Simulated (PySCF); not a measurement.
## Ce(HCOO)3 at several levels of theory

Computed with PySCF 2.14.0 (density fitting, no spin-orbit coupling) at the geometry relaxed with PBE0:

```xyz
13
Ce(HCOO)3 (singlet in the valence; each metal's 4f electrons, 1 of them, lie in its core potential, out of spins and levels)
Ce    0.0000    0.0000    0.0000
O     2.1881    0.1274    1.0932
O     2.1881   -0.1275   -1.0932
C     2.8011    0.0000    0.0000
H     3.9121    0.0000    0.0000
O    -1.2044    1.8313    1.0932
O    -0.9837    1.9587   -1.0932
C    -1.4006    2.4259    0.0000
H    -1.9561    3.3880    0.0000
O    -0.9837   -1.9587    1.0932
O    -1.2045   -1.8313   -1.0932
C    -1.4006   -2.4259    0.0000
H    -1.9561   -3.3880    0.0000
```

| level | basis | state | HOMO (eV) | gap (eV) | charge on Ce1 (e) | population of f-type functions on Ce1 (polarisation alone where 4f lies in the core) | dipole about the centre of mass (D) | largest force component (eV/Å) |
| --- | --- | --- | --- | --- | --- | --- | --- | --- |
| PBE0 | Ce lcecp-1-SVP with ECP47, O def2-SVP, C def2-SVP, H def2-SVP | singlet | -8.82 | 7.84 | 1.31 | 0.07 | 0.00 | 0.01 |
| CAM-B3LYP | the same | singlet | -10.24 | 10.30 | 1.27 | 0.07 | 0.00 | 0.16 |
| M06-L | the same | singlet | -7.44 | 5.94 | 1.49 | 0.07 | 0.00 | 0.26 |
| TPSSh | the same | singlet | -7.85 | 6.60 | 1.28 | 0.07 | 0.00 | 0.61 |
| PBE0 | Ce lcecp-1-TZVP with ECP47, O def2-TZVP, C def2-TZVP, H def2-TZVP | singlet | -8.81 | 7.88 | 1.64 | 0.11 | 0.00 | 0.32 |

In the lcecp rows the 4f levels are missing from HOMO and gap, and the state counts the valence alone.

Charges are Mulliken's, which hang on the basis. The relaxation used the grid (50, 194), these runs (75, 302) or, all-electron (x2c bases, spin-free X2C Hamiltonian), (99, 590).

Question: What does BLYP with Ce lcecp-1-SVP with ECP47, O def2-SVP, C def2-SVP, H def2-SVP give here?

Answer: state singlet, HOMO (eV) -6.93, gap (eV) 5.22, charge on Ce1 (e) 1.05, population of f-type functions on Ce1 (polarisation alone where 4f lies in the core) 0.07, dipole about the centre of mass (D) 0.00, largest force component (eV/Å) 1.35. Time: 11 s on 4 threads of Arm Neoverse V1, on a shared host, from an already converged density.

In the first row's basis the gap widens with exact exchange: 5.2 to 5.9 eV for BLYP, M06-L (none); 6.6 to 7.8 eV for TPSSh, PBE0 (a fixed share); 10.3 eV for CAM-B3LYP (rising or full at long range).

An lcecp potential fixes the number of 4f electrons, so in runs with it no electron can move into or out of that shell.
